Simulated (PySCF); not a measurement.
Task: What does the PBE0-D3(BJ)/def2-SVP structure of `C[NH][Ga]([Cl])[Br]` look like in three dimensions?

Result: 
```
atom  x, y, z in Å
C1    -1.1469    0.1059    0.6708
N2    -0.3044    0.2917   -0.4860
Ga3    1.4139   -0.1994   -0.6383
Cl4    2.5018    0.1505   -2.4387
Br5    2.4420   -1.2028    1.1193
H6    -0.5748   -0.3751    1.4783
H7    -1.5288    1.0628    1.0693
H8    -2.0161   -0.5420    0.4587
H9    -0.7597    0.7204   -1.2839
```

Any rigid rotation of these coordinates is as good. Atoms count from 1 in this order. Ga3 (gallium bonded to Br, Cl and N) is planar (angles 121.0°, 119.7° and 119.3°, sum 360.0°, 0.00 Å off the plane of its three neighbours). Of the pairs four or more bonds apart, Br5···H6 is among the closest relative to their van der Waals radii: 3.15 Å, 103 % of the sum of Bondi's values. The 5 heavy atoms lie in one plane (0.002 Å rms). N2 (nitrogen bonded to C, Ga and H) is planar (angles 126.3°, 118.6° and 115.0°, sum 360.0°, 0.01 Å off the plane of its three neighbours).

Bonds between heavy atoms (Å): C1–N2 1.443, N2–Ga3 1.794, Ga3–Cl4 2.132, Ga3–Br5 2.270.

The calculation used PySCF, PBE0-D3(BJ)/def2-SVP geometry optimisation, gas phase.

Point group: Cs (tolerance 0.08 Å). Whether it is a minimum is left open (no frequencies). The numbers are those of one conformer (C1–N2–Ga3–Cl4 180°).

Run time: the PBE0-D3(BJ)/def2-SVP geometry optimisation behind this (9 atoms in its input) needed 2.5 min of wall time on one thread (processor not recorded).
